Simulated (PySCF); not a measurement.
This PySCF input asks for the NMR shieldings of `C[C+]1OC[C@H](CCl)O1`, [C5H8ClO2]+; the geometry comes from GFN2-xTB.

```python
import basis_set_exchange as bse
import numpy as np
from pyscf import gto, dft
from pyscf.prop import nmr

atoms = """
C    -2.622131   -0.277499    0.062341
C    -1.209493    0.095995    0.119885
O    -0.774632    1.176181   -0.402402
C     0.639425    1.284593   -0.179206
C     0.975614   -0.028187    0.562920
C     1.896997   -0.959978   -0.220157
Cl    3.450180   -0.103195   -0.467099
O    -0.333283   -0.633948    0.703479
H    -3.042479   -0.279299    1.071466
H    -3.178462    0.419257   -0.559854
H    -2.729643   -1.297441   -0.310727
H     1.144857    1.368365   -1.145181
H     0.826159    2.188757    0.404581
H     1.374459    0.132452    1.568796
H     2.091572   -1.874866    0.338733
H     1.483261   -1.202244   -1.199940
"""
names = dict.fromkeys(["C", "O", "Cl", "H"], "pcSseg-1")
basis = {el: gto.basis.parse(bse.get_basis(n, elements=[el], fmt="nwchem")) for el, n in names.items()}
mol = gto.M(atom=atoms, basis=basis, charge=1, verbose=0)
mf = dft.RKS(mol, xc="PBE0")
mf.grids.level = 2
mf.grids.alignment = dft.numint.BLKSIZE   # the property module wants whole blocks of grid points
mf.conv_tol = 1e-9
mf.kernel()

calc = nmr.RKS(mf)   # GIAO
C = mf.mo_coeff
Co = C[:, mf.mo_occ > 0]
resp = mf.gen_response(singlet=True, hermi=2)
def vind(x):   # induced exchange potential for any number of trial vectors
    d = np.einsum("pi,xij,qj->xpq", C, 2 * x.reshape(-1, C.shape[1], Co.shape[1]), Co, optimize=True)
    return np.einsum("xpq,pi,qj->xij", resp(d - d.transpose(0, 2, 1)), C, Co, optimize=True).ravel()
mo1, _ = nmr.rhf.solve_mo1(calc, with_cphf=vind)
sigma = calc.kernel(mo1)
for i, s in enumerate(sigma):   # ppm
    w = np.linalg.eigvalsh((s + s.T) / 2)
    print("%2d %-2s iso %8.1f  s11 %8.1f  s22 %8.1f  s33 %8.1f" % (i, mol.atom_pure_symbol(i), w.mean(), *w))
```

Problem. Give the expected output.

Solution. 
```
 0 C  iso    169.4  s11    147.5  s22    166.5  s33    194.3
 1 C  iso    -15.6  s11    -81.7  s22    -28.1  s33     62.9
 2 O  iso     73.2  s11   -106.7  s22    130.5  s33    195.7
 3 C  iso    106.9  s11     73.2  s22     85.5  s33    162.0
 4 C  iso     99.1  s11     58.6  s22     80.0  s33    158.7
 5 C  iso    136.8  s11    114.0  s22    135.9  s33    160.5
 6 Cl iso    859.0  s11    723.1  s22    775.7  s33   1078.3
 7 O  iso     63.4  s11   -106.1  s22    106.9  s33    189.4
 8 H  iso     28.4  s11     24.2  s22     25.7  s33     35.3
 9 H  iso     28.5  s11     23.5  s22     27.0  s33     34.9
10 H  iso     28.5  s11     24.0  s22     26.5  s33     34.9
11 H  iso     26.1  s11     21.1  s22     27.0  s33     30.3
12 H  iso     26.2  s11     22.1  s22     25.7  s33     30.7
13 H  iso     26.0  s11     22.9  s22     26.0  s33     29.1
14 H  iso     27.2  s11     21.2  s22     26.9  s33     33.4
15 H  iso     28.1  s11     22.9  s22     28.1  s33     33.4
```

These numbers come from an equivalent density-fitted implementation of the same equations, which agrees with the script to about 0.01 ppm for H and up to a few tenths of a ppm for heavy atoms, so last digits may differ.

Problem. Turn these shieldings into chemical shifts. δ = σ(ref) − σ, references computed at the same level: ¹³C (186.93 ppm) and ¹H (31.72 ppm) against TMS; H2O for ¹⁷O (336.08 ppm); HCl for ³⁵Cl (949.78 ppm).

Solution. Averaging equivalent atoms: C 1: 202.5; C 4: 87.8; C 3: 80.0; C 5: 50.1; C 0: 17.5; O 7: 272.7; O 2: 262.9; Cl 6: 91; H 13: 5.72; H 11: 5.60; H 12: 5.56; H 14: 4.55; H 15: 3.59; H 8/9/10: 3.28 ppm. Unscaled 17O shifts of doubly bonded oxygen tend to come out too high, by tens of ppm or more. Experimental scales use liquid or dissolved standards, which lie at an offset from isolated H2O (liquid H2O: subtract about 36 ppm).

Size and cost of the density-fitted run: 183 basis functions, 39 s wall time on 1 thread of an Arm Neoverse V1, shared host.
